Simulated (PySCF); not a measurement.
PySCF input for Ti(Cl)3(OH) cation (Cl3HOTi), SMILES [Cl][Ti]([OH])([Cl])[Cl] (connectivity only; charge and spin as stated), charge +1, multiplicity 2, PBE/def2-TZVP. Geometry optimised at PBE0-D3(BJ)/def2-SVP. A frequency run showed that this geometry is not a minimum. The multiplicity is an assumed one; no other spin state was optimised. The isomer is the one that the SMILES or the coordinates give; other isomers of the formula were not compared. The values are those of a single conformer.

```python
import numpy as np
from pyscf import gto, scf, dft, lo
from pyscf.data import radii
from pyscf.prop.polarizability import uks as pol

mol = gto.M(
    atom='''
    Ti   -0.00000000    0.00000000    0.35316688
    Cl   -1.74004743   -1.00461685   -0.53128969
    Cl    0.00000000    2.00923370   -0.53128969
    Cl    1.74004743   -1.00461685   -0.53128968
    O    -0.00000001   -0.00000000    2.03925528
    H    -0.00000001    0.00000000    3.01206045
    ''',
    basis='def2-TZVP',
    charge=1,
    spin=1,
    max_memory=1600,
    verbose=4,
)
mf = dft.UKS(mol, xc='pbe').density_fit(auxbasis='def2-universal-jkfit')
mf.grids.level = 3
mf.conv_tol = 1e-10
mf.max_cycle = 100
mf.kernel()
fine, coarse = mf.grids, dft.Grids(mol).set(level=1).build(with_non0tab=True)
for _ in range(3):  # follow internal instabilities
    mf.grids = coarse
    mo, _, stable, _ = mf.stability(return_status=True, nroots=4)
    mf.grids = fine
    if stable:
        break
    mf.kernel(mf.make_rdm1(mo, mf.mo_occ))
mf.analyze()

# [left out here: the lines that compute and print the populations, bond orders and multipoles]
```

Output:

```
PySCF version 2.14.0

[INPUT] verbose = 4
[INPUT] num. atoms = 6
[INPUT] num. electrons = 81
[INPUT] charge = 1
[INPUT] spin (= nelec alpha-beta = 2S) = 1
[INPUT] symmetry False subgroup None
[INPUT] Mole.unit = angstrom
[INPUT] Symbol           X                Y                Z      unit          X                Y                Z       unit  Magmom
[INPUT]  1 Ti     0.000000000000   0.000000000000   0.353166880000 AA    0.000000000000   0.000000000000   0.667388679467 Bohr   0.0
[INPUT]  2 Cl    -1.740047430000  -1.004616850000  -0.531289690000 AA   -3.288213086453  -1.898450706623  -1.003992006905 Bohr   0.0
[INPUT]  3 Cl     0.000000000000   2.009233700000  -0.531289690000 AA    0.000000000000   3.796901413247  -1.003992006905 Bohr   0.0
[INPUT]  4 Cl     1.740047430000  -1.004616850000  -0.531289680000 AA    3.288213086453  -1.898450706623  -1.003991988008 Bohr   0.0
[INPUT]  5 O     -0.000000010000   0.000000000000   2.039255280000 AA   -0.000000018897   0.000000000000   3.853633977273 Bohr   0.0
[INPUT]  6 H     -0.000000010000   0.000000000000   3.012060450000 AA   -0.000000018897   0.000000000000   5.691969321134 Bohr   0.0

nuclear repulsion = 539.062518196171
number of shells = 69
number of NR pGTOs = 335
number of NR cGTOs = 193
basis = def2-TZVP
ecp = {}


[settings echo left out]
init E= -2305.58137552483
  alpha nocc = 41  HOMO = -0.350999344284372  LUMO = -0.179656989566933
  beta  nocc = 40  HOMO = -0.35961516979962  LUMO = -0.350999344284372

WARN: HOMO -0.350999344284372 >= LUMO -0.350999344284372

cycle= 1 E= -2304.79990289763  delta_E= 0.781  |g|= 0.754  |ddm|= 1.83
  alpha nocc = 41  HOMO = -0.484107255093974  LUMO = -0.445289770959558

WARN: beta  nocc = 40  HOMO -0.478223021234052 >= LUMO -0.478222632589443


WARN: HOMO -0.478223021234052 >= LUMO -0.478222632589443

cycle= 2 E= -2294.90446379325  delta_E=  9.9  |g|= 5.26  |ddm|= 2.03
  alpha nocc = 41  HOMO = -0.444532068759555  LUMO = -0.320262123290708
[...]
spin_pop of  4 O 4pz      -0.00000
spin_pop of  4 O 3dxy     -0.00000
spin_pop of  4 O 3dyz     -0.00000
spin_pop of  4 O 3dz^2    -0.00000
spin_pop of  4 O 3dxz     -0.00000
spin_pop of  4 O 3dx2-y2   -0.00000
spin_pop of  4 O 4dxy     -0.00000
spin_pop of  4 O 4dyz     -0.00000
spin_pop of  4 O 4dz^2    -0.00000
spin_pop of  4 O 4dxz     -0.00000
spin_pop of  4 O 4dx2-y2   -0.00000
spin_pop of  4 O 4f-3     -0.00000
spin_pop of  4 O 4f-2     -0.00000
spin_pop of  4 O 4f-1     -0.00000
spin_pop of  4 O 4f+0      0.00000
spin_pop of  4 O 4f+1     -0.00000
spin_pop of  4 O 4f+2     -0.00000
spin_pop of  4 O 4f+3      0.00000
spin_pop of  5 H 1s        0.00005
spin_pop of  5 H 2s       -0.00002
spin_pop of  5 H 3s        0.00000
spin_pop of  5 H 2px      -0.00000
spin_pop of  5 H 2py      -0.00000
spin_pop of  5 H 2pz      -0.00000
 ** Mulliken Spin Density (per atom)  **
spin density of  0 Ti =     -0.09217
spin density of  1 Cl =      0.36414
spin density of  2 Cl =      0.36420
spin density of  3 Cl =      0.36412
spin density of  4 O =     -0.00032
spin density of  5 H =      0.00002
 ** Mulliken pop alpha/beta on meta-lowdin orthogonal AOs **
 ** Mulliken pop       alpha | beta **
pop of  0 Ti 1s        1.00000 | 1.00000
pop of  0 Ti 2s        0.99990 | 0.99990
pop of  0 Ti 3s        0.99989 | 0.99989
pop of  0 Ti 4s        0.17119 | 0.17478
pop of  0 Ti 5s        0.00209 | 0.00230
pop of  0 Ti 6s        0.00011 | 0.00011
pop of  0 Ti 2px       0.99998 | 0.99998
pop of  0 Ti 2py       0.99998 | 0.99998
pop of  0 Ti 2pz       0.99998 | 0.99998
pop of  0 Ti 3px       0.99982 | 0.99982
pop of  0 Ti 3py       0.99982 | 0.99982
pop of  0 Ti 3pz       0.99941 | 0.99941
pop of  0 Ti 4px       0.00249 | 0.00322
pop of  0 Ti 4py       0.00249 | 0.00322
pop of  0 Ti 4pz       0.00266 | 0.00294
pop of  0 Ti 5px       0.00116 | 0.00124
pop of  0 Ti 5py       0.00116 | 0.00124
pop of  0 Ti 5pz       0.00078 | 0.00080
pop of  0 Ti 3dxy      0.21246 | 0.24375
pop of  0 Ti 3dyz      0.26235 | 0.27101
pop of  0 Ti 3dz^2     0.24817 | 0.25439
pop of  0 Ti 3dxz      0.26235 | 0.27101
pop of  0 Ti 3dx2-y2    0.21246 | 0.24375
pop of  0 Ti 4dxy      0.00052 | 0.00064
pop of  0 Ti 4dyz      0.00028 | 0.00030
pop of  0 Ti 4dz^2     0.00093 | 0.00100
pop of  0 Ti 4dxz      0.00028 | 0.00030
pop of  0 Ti 4dx2-y2    0.00052 | 0.00064
pop of  0 Ti 5dxy      0.00030 | 0.00027
pop of  0 Ti 5dyz      0.00018 | 0.00019
pop of  0 Ti 5dz^2     0.00039 | 0.00039
pop of  0 Ti 5dxz      0.00018 | 0.00019
pop of  0 Ti 5dx2-y2    0.00030 | 0.00027
pop of  0 Ti 6dxy      0.00056 | 0.00063
pop of  0 Ti 6dyz      0.00022 | 0.00022
pop of  0 Ti 6dz^2     0.00050 | 0.00052
pop of  0 Ti 6dxz      0.00022 | 0.00022
pop of  0 Ti 6dx2-y2    0.00056 | 0.00063
pop of  0 Ti 4f-3      0.00031 | 0.00032
pop of  0 Ti 4f-2      0.00047 | 0.00053
pop of  0 Ti 4f-1      0.00062 | 0.00063
pop of  0 Ti 4f+0      0.00040 | 0.00041
pop of  0 Ti 4f+1      0.00062 | 0.00063
pop of  0 Ti 4f+2      0.00047 | 0.00053
pop of  0 Ti 4f+3      0.00034 | 0.00000
pop of  1 Cl 1s        0.99999 | 0.99999
pop of  1 Cl 2s        0.99981 | 0.99981
pop of  1 Cl 3s        0.96093 | 0.95994
pop of  1 Cl 4s        0.00077 | 0.00087
pop of  1 Cl 5s        0.00010 | 0.00010
pop of  1 Cl 2px       0.99994 | 0.99994
pop of  1 Cl 2py       0.99994 | 0.99993
pop of  1 Cl 2pz       0.99995 | 0.99995
pop of  1 Cl 3px       0.88423 | 0.79168
pop of  1 Cl 3py       0.91680 | 0.65016
pop of  1 Cl 3pz       0.91616 | 0.91283
pop of  1 Cl 4px       0.00107 | 0.00085
pop of  1 Cl 4py       0.00113 | 0.00060
pop of  1 Cl 4pz       0.00084 | 0.00078
pop of  1 Cl 5px       0.00008 | 0.00009
pop of  1 Cl 5py       0.00005 | 0.00005
pop of  1 Cl 5pz       0.00005 | 0.00005
pop of  1 Cl 6px       0.00001 | 0.00001
pop of  1 Cl 6py       0.00002 | 0.00002
pop of  1 Cl 6pz       0.00001 | 0.00002
pop of  1 Cl 3dxy      0.00214 | 0.00217
pop of  1 Cl 3dyz      0.00088 | 0.00084
pop of  1 Cl 3dz^2     0.00115 | 0.00112
pop of  1 Cl 3dxz      0.00198 | 0.00200
pop of  1 Cl 3dx2-y2    0.00183 | 0.00190
pop of  1 Cl 4dxy      0.00015 | 0.00015
pop of  1 Cl 4dyz      0.00007 | 0.00007
pop of  1 Cl 4dz^2     0.00008 | 0.00009
pop of  1 Cl 4dxz      0.00013 | 0.00014
pop of  1 Cl 4dx2-y2    0.00015 | 0.00014
pop of  1 Cl 4f-3      0.00002 | 0.00006
pop of  1 Cl 4f-2      0.00004 | 0.00006
pop of  1 Cl 4f-1      0.00004 | 0.00002
pop of  1 Cl 4f+0      0.00006 | 0.00003
pop of  1 Cl 4f+1      0.00007 | 0.00006
pop of  1 Cl 4f+2      0.00004 | 0.00004
pop of  1 Cl 4f+3      0.00002 | 0.00007
pop of  2 Cl 1s        0.99999 | 0.99999
pop of  2 Cl 2s        0.99981 | 0.99981
pop of  2 Cl 3s        0.96093 | 0.95994
pop of  2 Cl 4s        0.00077 | 0.00087
pop of  2 Cl 5s        0.00010 | 0.00010
pop of  2 Cl 2px       0.99994 | 0.99992
pop of  2 Cl 2py       0.99994 | 0.99994
pop of  2 Cl 2pz       0.99995 | 0.99995
pop of  2 Cl 3px       0.93309 | 0.57934
pop of  2 Cl 3py       0.86794 | 0.86244
pop of  2 Cl 3pz       0.91616 | 0.91283
pop of  2 Cl 4px       0.00116 | 0.00048
pop of  2 Cl 4py       0.00105 | 0.00097
pop of  2 Cl 4pz       0.00084 | 0.00078
pop of  2 Cl 5px       0.00004 | 0.00003
pop of  2 Cl 5py       0.00010 | 0.00010
pop of  2 Cl 5pz       0.00005 | 0.00005
pop of  2 Cl 6px       0.00002 | 0.00002
pop of  2 Cl 6py       0.00001 | 0.00001
pop of  2 Cl 6pz       0.00001 | 0.00002
pop of  2 Cl 3dxy      0.00168 | 0.00177
pop of  2 Cl 3dyz      0.00254 | 0.00258
pop of  2 Cl 3dz^2     0.00115 | 0.00112
pop of  2 Cl 3dxz      0.00033 | 0.00026
pop of  2 Cl 3dx2-y2    0.00229 | 0.00231
pop of  2 Cl 4dxy      0.00015 | 0.00014
pop of  2 Cl 4dyz      0.00016 | 0.00017
pop of  2 Cl 4dz^2     0.00008 | 0.00009
pop of  2 Cl 4dxz      0.00004 | 0.00003
pop of  2 Cl 4dx2-y2    0.00016 | 0.00015
pop of  2 Cl 4f-3      0.00002 | 0.00006
pop of  2 Cl 4f-2      0.00003 | 0.00002
pop of  2 Cl 4f-1      0.00009 | 0.00008
pop of  2 Cl 4f+0      0.00006 | 0.00003
pop of  2 Cl 4f+1      0.00002 | 0.00000
pop of  2 Cl 4f+2      0.00004 | 0.00008
pop of  2 Cl 4f+3      0.00002 | 0.00007
pop of  3 Cl 1s        0.99999 | 0.99999
pop of  3 Cl 2s        0.99981 | 0.99981
pop of  3 Cl 3s        0.96093 | 0.95994
pop of  3 Cl 4s        0.00077 | 0.00087
pop of  3 Cl 5s        0.00010 | 0.00010
pop of  3 Cl 2px       0.99994 | 0.99994
pop of  3 Cl 2py       0.99994 | 0.99993
pop of  3 Cl 2pz       0.99995 | 0.99995
pop of  3 Cl 3px       0.88423 | 0.79169
pop of  3 Cl 3py       0.91681 | 0.65018
pop of  3 Cl 3pz       0.91616 | 0.91283
pop of  3 Cl 4px       0.00107 | 0.00085
pop of  3 Cl 4py       0.00113 | 0.00060
pop of  3 Cl 4pz       0.00084 | 0.00078
pop of  3 Cl 5px       0.00008 | 0.00009
pop of  3 Cl 5py       0.00005 | 0.00005
pop of  3 Cl 5pz       0.00005 | 0.00005
pop of  3 Cl 6px       0.00001 | 0.00001
pop of  3 Cl 6py       0.00002 | 0.00002
pop of  3 Cl 6pz       0.00001 | 0.00002
pop of  3 Cl 3dxy      0.00214 | 0.00217
pop of  3 Cl 3dyz      0.00088 | 0.00084
pop of  3 Cl 3dz^2     0.00115 | 0.00112
pop of  3 Cl 3dxz      0.00198 | 0.00200
pop of  3 Cl 3dx2-y2    0.00183 | 0.00190
pop of  3 Cl 4dxy      0.00015 | 0.00015
pop of  3 Cl 4dyz      0.00007 | 0.00007
pop of  3 Cl 4dz^2     0.00008 | 0.00009
pop of  3 Cl 4dxz      0.00013 | 0.00014
pop of  3 Cl 4dx2-y2    0.00015 | 0.00014
pop of  3 Cl 4f-3      0.00002 | 0.00006
pop of  3 Cl 4f-2      0.00004 | 0.00006
pop of  3 Cl 4f-1      0.00004 | 0.00002
pop of  3 Cl 4f+0      0.00006 | 0.00003
pop of  3 Cl 4f+1      0.00007 | 0.00006
pop of  3 Cl 4f+2      0.00004 | 0.00004
pop of  3 Cl 4f+3      0.00002 | 0.00007
pop of  4 O 1s        0.99997 | 0.99997
pop of  4 O 2s        0.81938 | 0.81940
pop of  4 O 3s        0.00136 | 0.00145
pop of  4 O 4s        0.00032 | 0.00032
pop of  4 O 5s        0.00001 | 0.00001
pop of  4 O 2px       0.85505 | 0.85504
pop of  4 O 2py       0.85505 | 0.85504
pop of  4 O 2pz       0.70545 | 0.70535
pop of  4 O 3px       0.00093 | 0.00106
pop of  4 O 3py       0.00093 | 0.00106
pop of  4 O 3pz       0.00185 | 0.00190
pop of  4 O 4px       0.00005 | 0.00006
pop of  4 O 4py       0.00005 | 0.00006
pop of  4 O 4pz       0.00022 | 0.00022
pop of  4 O 3dxy      0.00000 | 0.00000
pop of  4 O 3dyz      0.00005 | 0.00005
pop of  4 O 3dz^2     0.00169 | 0.00169
pop of  4 O 3dxz      0.00005 | 0.00005
pop of  4 O 3dx2-y2    0.00000 | 0.00000
pop of  4 O 4dxy      0.00000 | 0.00000
pop of  4 O 4dyz      0.00001 | 0.00001
pop of  4 O 4dz^2     0.00009 | 0.00009
pop of  4 O 4dxz      0.00001 | 0.00001
pop of  4 O 4dx2-y2    0.00000 | 0.00000
pop of  4 O 4f-3      0.00000 | 0.00000
pop of  4 O 4f-2      0.00000 | 0.00000
pop of  4 O 4f-1      0.00013 | 0.00013
pop of  4 O 4f+0      0.00049 | 0.00049
pop of  4 O 4f+1      0.00013 | 0.00013
pop of  4 O 4f+2      0.00000 | 0.00000
pop of  4 O 4f+3      0.00000 | 0.00000
pop of  5 H 1s        0.28498 | 0.28494
pop of  5 H 2s        0.00449 | 0.00451
pop of  5 H 3s        0.00397 | 0.00397
pop of  5 H 2px       0.00042 | 0.00042
pop of  5 H 2py       0.00042 | 0.00042
pop of  5 H 2pz       0.00029 | 0.00029
In total            41.00000 | 40.00000
 [note: PySCF takes these on meta-Lowdin orbitals]
 ** Mulliken atomic charges   ( Nelec_alpha | Nelec_beta ) **
charge of  0Ti =      1.12813  (    10.38985     10.48202 )
charge of  1Cl =     -0.01738  (     8.69076      8.32662 )
charge of  2Cl =     -0.01731  (     8.69076      8.32655 )
charge of  3Cl =     -0.01740  (     8.69076      8.32664 )
charge of  4O =     -0.48691  (     4.24329      4.24361 )
charge of  5H =      0.41087  (     0.29457      0.29455 )

WARN: System has nonzero charge 1; the dipole moment is origin-dependent.
Location of origin: [0. 0. 0.]

Dipole moment(X, Y, Z, Debye): -0.00015,  0.00073,  2.56925
Mulliken charges [ 1.1455  0.0052  0.0052  0.0052 -0.5551  0.3939] spin [-1.157e-01  3.718e-01  3.719e-01  3.718e-01  3.000e-04  0.000e+00]
lowdin charges [-0.4888  0.4446  0.4447  0.4446 -0.068   0.223 ] spin [-9.250e-02  3.642e-01  3.643e-01  3.642e-01 -3.000e-04  0.000e+00]
meta_lowdin charges [ 1.1281 -0.0174 -0.0173 -0.0174 -0.4869  0.4109] spin [-9.220e-02  3.641e-01  3.642e-01  3.641e-01 -3.000e-04  0.000e+00]
bond order Ti1-Cl2: Mayer 1.089, Wiberg (Lowdin) 1.770
bond order Ti1-Cl3: Mayer 1.089, Wiberg (Lowdin) 1.770
bond order Cl2-Cl3: Mayer 0.176, Wiberg (Lowdin) 0.198
bond order Ti1-Cl4: Mayer 1.089, Wiberg (Lowdin) 1.770
bond order Cl2-Cl4: Mayer 0.176, Wiberg (Lowdin) 0.198
bond order Cl3-Cl4: Mayer 0.176, Wiberg (Lowdin) 0.198
bond order Ti1-O5: Mayer 1.334, Wiberg (Lowdin) 1.991
bond order O5-H6: Mayer 0.817, Wiberg (Lowdin) 0.986
dipole / D [-2.0000e-04  7.0000e-04  2.5692e+00] traceless quadrupole (Buckingham) / D A [[-3.1405e+00  2.0000e-04  1.0000e-04]
 [ 2.0000e-04 -3.1383e+00 -6.0000e-04]
 [ 1.0000e-04 -6.0000e-04  6.2788e+00]]
ESP charges [ 0.0898  0.2305  0.2267  0.2305 -0.1771  0.3995]
Isotropic polarizability 92.9743937077
Polarizability anisotropy 37.0093645906
```

The run converged.
